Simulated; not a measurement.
```yaml
crystal:
  periodic: [false, false, false]
  atoms:
    - {symbol: C, position_ang: [2.120159, -0.398256, 2.247892]}
    - {symbol: O, position_ang: [1.854697, -0.466230, 0.795472]}
    - {symbol: In, position_ang: [0.000853, -0.000027, 0.000645]}
    - {symbol: O, position_ang: [-0.309705, -0.116897, -2.042827]}
    - {symbol: C, position_ang: [0.762104, -0.529991, -2.972932]}
    - {symbol: O, position_ang: [-1.543503, 0.585786, 1.248793]}
    - {symbol: C, position_ang: [-2.882496, 0.928121, 0.724887]}
    - {symbol: H, position_ang: [1.461181, -1.122515, 2.855143]}
    - {symbol: H, position_ang: [3.217532, -0.693832, 2.422145]}
    - {symbol: H, position_ang: [1.968929, 0.659134, 2.679803]}
    - {symbol: H, position_ang: [1.141400, -1.598641, -2.768900]}
    - {symbol: H, position_ang: [0.333906, -0.508360, -4.039738]}
    - {symbol: H, position_ang: [1.672166, 0.176091, -2.945977]}
    - {symbol: H, position_ang: [-2.860998, 1.819487, -0.004848]}
    - {symbol: H, position_ang: [-3.388460, 0.045069, 0.184723]}
    - {symbol: H, position_ang: [-3.547767, 1.221049, 1.615698]}
basis:
  gaussian: {orbitals: def2-TZVPD, final_grid: {core_spheres: 20, valence_spheres: 16, degree: 47}}
hamiltonian: {xc: {name: B3LYP5}}
```

```sh
$ dft run in.yaml --threads 2 --pin off --events-out ev --progress --plain --max-ram 20480MiB --backend cuda --devices 0, --max-vram 18GiB
```

It prints (some lines left out):

```
Functional definition: B3LYP5
2039 factors; their error is unknown
mean field evaluation 1: about -14550.1261 eV, gradient 1.0e2 eV
mean field evaluation 2: about -14466.9706 eV, gradient 2.2e2 eV
mean field evaluation 4: about -14570.2399 eV, gradient 1.5e1 eV
mean field evaluation 8: about -14570.6653 eV, gradient 1.8e-1 eV
mean field evaluation 16: about -14570.6687 eV, gradient 3.2e-4 eV
mean field -14570.66865471 eV, -535.4621967065 hartree, gradient 6.7e-5 eV, S^2 0.000000; 0 other end points of the search recorded, 0 dependent functions left out
reference -14570.66903545 eV, -535.4622106987 hartree; 36, 36 occupied and 332, 332 virtual orbitals, 2039 factors
Total energy: -14570.66903545 eV, -535.4622106987 hartree
```

It took 2.1 s on 2 threads of an AMD EPYC 7R13 on a shared host and a share of an NVIDIA H100 80 GB, with 0.92 GiB of host memory at the peak.
